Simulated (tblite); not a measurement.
A geometry optimisation, step by step.

Compound: C4H5BO3S2.
Numbering: `[OH:1][B:2]([OH:3])[S:4][c:5]1[cH:6][s:7][c:8]([OH:9])[cH:10]1` (hydrogens: H11 on O1; H12 on O3; H13 on C6; H14 on O9; H15 on C10)

Computed with GFN2-xTB (tblite), gas phase: L-BFGS steps from a force-field or distance-geometry start until the largest atomic force falls under 0.01 eV/Å. 10 of its 121 geometries are shown.

Step 0: E = -844.5045 eV, largest atomic force 4.185 eV/Å
```
atom  x, y, z in Å  |  force x, y, z in eV/Å
O1      2.149    1.342   -0.808    2.083  -2.222   0.544
B2      2.460    0.172    0.021   -1.879   3.109   2.077
O3      2.780    0.497    1.433   -1.774  -0.099  -2.477
S4      1.535   -1.393   -0.392    0.305  -0.831  -0.090
C5     -0.241   -1.084   -0.219    1.584  -2.503  -0.991
C6     -1.154   -2.088   -0.483    1.014   0.463   0.159
S7     -2.715   -1.438   -0.241   -1.323  -0.127  -0.018
C8     -2.139    0.144    0.197   -0.478   1.348  -0.040
O9     -2.897    1.274    0.546    0.320  -0.179  -1.026
C10    -0.785    0.095    0.134    0.373   3.861   1.067
H11     2.779    1.291   -1.558   -1.017   0.318   0.442
H12     2.093    1.157    1.732    1.479  -0.765  -0.418
H13    -0.913   -3.113   -0.772   -0.464   0.708   0.225
H14    -2.774    2.152    0.023    0.228  -2.297   0.791
H15    -0.181    1.001    0.365   -0.451  -0.786  -0.246
```

Step 13: E = -846.6153 eV, largest atomic force 0.368 eV/Å
```
atom  x, y, z in Å  |  force x, y, z in eV/Å
O1      2.497    1.303   -0.720    0.106  -0.075   0.084
B2      2.198    0.279    0.096   -0.113   0.051   0.283
O3      2.220    0.399    1.429    0.161   0.171  -0.165
S4      1.583   -1.396   -0.481   -0.316   0.122  -0.143
C5     -0.149   -1.066   -0.245   -0.131   0.078   0.016
C6     -1.100   -2.015   -0.461   -0.012  -0.032   0.021
S7     -2.700   -1.404   -0.239    0.026  -0.158   0.015
C8     -2.076    0.154    0.176    0.177  -0.058  -0.058
O9     -2.977    1.129    0.448    0.112  -0.058  -0.033
C10    -0.714    0.194    0.126   -0.031  -0.066  -0.108
H11     2.493    1.196   -1.671   -0.036  -0.107   0.082
H12     2.502    1.234    1.808   -0.004  -0.022  -0.042
H13    -0.984   -3.044   -0.735    0.128   0.075   0.012
H14    -2.666    1.970    0.101    0.054   0.180   0.089
H15    -0.130    1.076    0.345   -0.121  -0.101  -0.052
```

Step 27: E = -846.6930 eV, largest atomic force 0.147 eV/Å
```
atom  x, y, z in Å  |  force x, y, z in eV/Å
O1      2.575    1.285   -0.680    0.044   0.014  -0.049
B2      2.194    0.297    0.147   -0.016   0.003   0.029
O3      2.256    0.437    1.471   -0.040   0.065   0.007
S4      1.530   -1.312   -0.561    0.096  -0.029   0.042
C5     -0.189   -1.045   -0.289   -0.037  -0.118   0.033
C6     -1.109   -2.029   -0.448   -0.080  -0.122  -0.016
S7     -2.721   -1.465   -0.202   -0.081  -0.002   0.004
C8     -2.131    0.123    0.130    0.047   0.069  -0.069
O9     -3.011    1.123    0.365   -0.037  -0.014   0.011
C10    -0.777    0.199    0.050    0.033   0.090   0.006
H11     2.515    1.109   -1.619    0.043   0.065  -0.028
H12     2.577    1.282    1.799    0.004  -0.112  -0.022
H13    -0.952   -3.052   -0.709    0.077  -0.083  -0.008
H14    -2.553    1.967    0.287   -0.041   0.052   0.090
H15    -0.208    1.090    0.238   -0.010   0.124  -0.032
```

Step 40: E = -846.7176 eV, largest atomic force 0.064 eV/Å
```
atom  x, y, z in Å  |  force x, y, z in eV/Å
O1      2.633    1.278   -0.678    0.019  -0.015   0.011
B2      2.194    0.307    0.143   -0.008   0.011  -0.030
O3      2.227    0.453    1.468   -0.007  -0.037  -0.011
S4      1.524   -1.311   -0.538   -0.026   0.012  -0.026
C5     -0.205   -1.049   -0.292   -0.001   0.019  -0.008
C6     -1.119   -2.045   -0.424    0.014   0.019  -0.024
S7     -2.736   -1.475   -0.205    0.017   0.048   0.013
C8     -2.152    0.132    0.072    0.016  -0.002   0.009
O9     -3.041    1.120    0.324   -0.015  -0.062  -0.006
C10    -0.798    0.211   -0.007    0.016  -0.017   0.005
H11     2.596    1.130   -1.623    0.024  -0.014   0.017
H12     2.617    1.259    1.806   -0.016   0.033   0.009
H13    -0.938   -3.070   -0.666   -0.009  -0.031   0.030
H14    -2.569    1.948    0.467   -0.013   0.025   0.008
H15    -0.237    1.119    0.132   -0.012   0.011   0.002
```

Step 53: E = -846.7321 eV, largest atomic force 0.174 eV/Å
```
atom  x, y, z in Å  |  force x, y, z in eV/Å
O1      2.816    1.228   -0.656    0.044   0.054   0.069
B2      2.217    0.295    0.104   -0.041   0.006  -0.012
O3      2.102    0.441    1.429   -0.005  -0.033  -0.132
S4      1.510   -1.241   -0.699   -0.117   0.050   0.089
C5     -0.204   -1.010   -0.328   -0.079  -0.005  -0.011
C6     -1.105   -2.025   -0.373    0.034  -0.087  -0.100
S7     -2.726   -1.486   -0.124    0.080  -0.092   0.011
C8     -2.162    0.134    0.072   -0.039   0.036   0.078
O9     -3.090    1.075    0.350   -0.043   0.164   0.039
C10    -0.816    0.247   -0.067   -0.069   0.029   0.130
H11     2.838    1.091   -1.603    0.061  -0.018  -0.003
H12     2.499    1.230    1.803   -0.013  -0.003   0.002
H13    -0.924   -3.057   -0.577    0.064  -0.083  -0.017
H14    -2.676    1.914    0.587    0.050  -0.046  -0.059
H15    -0.284    1.172    0.061    0.072   0.029  -0.083
```

Step 67: E = -846.8652 eV, largest atomic force 0.410 eV/Å
```
atom  x, y, z in Å  |  force x, y, z in eV/Å
O1      3.317    0.970   -0.454   -0.006   0.118   0.199
B2      2.196    0.328   -0.078   -0.076  -0.059   0.362
O3      1.702    0.518    1.168    0.234   0.207  -0.073
S4      1.341   -0.862   -1.187   -0.037   0.019   0.146
C5     -0.275   -0.881   -0.463   -0.070   0.160  -0.105
C6     -1.035   -1.988   -0.300   -0.077  -0.038   0.052
S7     -2.641   -1.596    0.230    0.158  -0.117   0.025
C8     -2.249    0.090    0.231    0.011   0.039   0.090
O9     -3.194    0.983    0.613    0.212   0.198   0.002
C10    -0.969    0.318   -0.150   -0.010   0.090  -0.116
H11     3.643    0.853   -1.339    0.102  -0.090  -0.252
H12     2.212    1.123    1.724   -0.192  -0.254  -0.258
H13    -0.744   -3.004   -0.448   -0.067  -0.090  -0.063
H14    -2.789    1.865    0.670   -0.178  -0.270  -0.041
H15    -0.521    1.290   -0.239   -0.005   0.085   0.032
```

Step 80: E = -846.9067 eV, largest atomic force 0.149 eV/Å
```
atom  x, y, z in Å  |  force x, y, z in eV/Å
O1      3.419    0.847   -0.374   -0.015   0.021   0.019
B2      2.200    0.336   -0.106   -0.022  -0.126   0.023
O3      1.616    0.579    1.080    0.037   0.119   0.081
S4      1.312   -0.752   -1.294   -0.048   0.036   0.010
C5     -0.306   -0.810   -0.565    0.046  -0.005   0.025
C6     -0.994   -1.950   -0.313    0.096  -0.010   0.050
S7     -2.535   -1.627    0.399   -0.038   0.038  -0.073
C8     -2.237    0.079    0.316   -0.029   0.002   0.047
O9     -3.193    0.925    0.764   -0.011  -0.094  -0.002
C10    -1.023    0.364   -0.217    0.020   0.052   0.017
H11     3.827    0.670   -1.219   -0.010  -0.051  -0.055
H12     2.132    1.119    1.684   -0.059  -0.067  -0.074
H13    -0.693   -2.963   -0.476    0.034  -0.003  -0.029
H14    -2.908    1.837    0.637    0.029   0.041   0.001
H15    -0.623    1.353   -0.337   -0.032   0.049  -0.039
```

Step 93: E = -846.9212 eV, largest atomic force 0.066 eV/Å
```
atom  x, y, z in Å  |  force x, y, z in eV/Å
O1      3.481    0.704   -0.319    0.006  -0.008  -0.021
B2      2.201    0.326   -0.114   -0.019  -0.021   0.010
O3      1.574    0.642    1.034   -0.005   0.037  -0.011
S4      1.281   -0.636   -1.373    0.002  -0.013  -0.013
C5     -0.313   -0.736   -0.604    0.012   0.017  -0.016
C6     -0.925   -1.905   -0.300   -0.017  -0.014  -0.009
S7     -2.462   -1.645    0.446   -0.004  -0.012   0.012
C8     -2.246    0.071    0.339    0.001   0.010   0.019
O9     -3.213    0.874    0.836   -0.050  -0.030  -0.030
C10    -1.074    0.409   -0.254    0.009   0.012  -0.010
H11     3.894    0.454   -1.145    0.011   0.005   0.002
H12     2.099    1.143    1.658    0.016  -0.017   0.011
H13    -0.581   -2.902   -0.479    0.022   0.000   0.015
H14    -2.974    1.797    0.694    0.009   0.022   0.003
H15    -0.747    1.415   -0.440    0.008   0.014   0.038
```

Step 107: E = -846.9241 eV, largest atomic force 0.020 eV/Å
```
atom  x, y, z in Å  |  force x, y, z in eV/Å
O1      3.500    0.658   -0.310    0.013   0.001  -0.003
B2      2.204    0.329   -0.127   -0.002  -0.003   0.005
O3      1.571    0.675    1.009   -0.003  -0.001   0.011
S4      1.269   -0.604   -1.395   -0.003  -0.001   0.006
C5     -0.315   -0.712   -0.606   -0.007   0.003  -0.006
C6     -0.908   -1.890   -0.295   -0.002  -0.001  -0.004
S7     -2.446   -1.652    0.454   -0.002  -0.006  -0.005
C8     -2.259    0.068    0.336   -0.005  -0.005  -0.005
O9     -3.249    0.853    0.816   -0.001   0.003   0.007
C10    -1.090    0.423   -0.254   -0.004  -0.005   0.008
H11     3.922    0.392   -1.126    0.010  -0.004  -0.017
H12     2.115    1.134    1.649    0.009   0.011   0.008
H13    -0.542   -2.881   -0.466    0.002   0.002   0.002
H14    -3.003    1.781    0.720   -0.006   0.000  -0.009
H15    -0.773    1.435   -0.427    0.001   0.006   0.001
```

Step 120: E = -846.9254 eV, largest atomic force 0.009 eV/Å
```
atom  x, y, z in Å  |  force x, y, z in eV/Å
O1      3.519    0.650   -0.329    0.000  -0.002  -0.002
B2      2.223    0.334   -0.118    0.000  -0.007   0.005
O3      1.612    0.691    1.026    0.000  -0.002  -0.005
S4      1.268   -0.600   -1.371    0.002   0.002   0.001
C5     -0.318   -0.708   -0.587    0.003   0.002  -0.001
C6     -0.917   -1.888   -0.299   -0.002  -0.001  -0.002
S7     -2.467   -1.658    0.427   -0.002   0.000   0.003
C8     -2.277    0.062    0.333   -0.004   0.004  -0.004
O9     -3.276    0.844    0.801    0.001  -0.004   0.000
C10    -1.097    0.424   -0.233    0.004   0.002   0.004
H11     3.922    0.374   -1.151   -0.001   0.004   0.005
H12     2.170    1.149    1.656    0.001   0.003  -0.005
H13    -0.549   -2.878   -0.475    0.000   0.001   0.000
H14    -3.041    1.773    0.688   -0.001   0.000   0.001
H15    -0.776    1.438   -0.387   -0.002  -0.001   0.000
```

Task: Summarise the path.

Result: The energy falls by 55.83 kcal/mol from step 0 to step 120; nine tenths of that is first reached at step 25. It falls at every step. The largest force goes from 4.185 to 0.009 eV/Å. Among the bonds B2–O3 changes most, from 1.484 to 1.345 Å; the atoms move by 0.895 Å rms after alignment.

The cost below is that of the whole relaxation. Time: 1.8 s. Hardware: one thread of an Arm Neoverse N1, shared host.
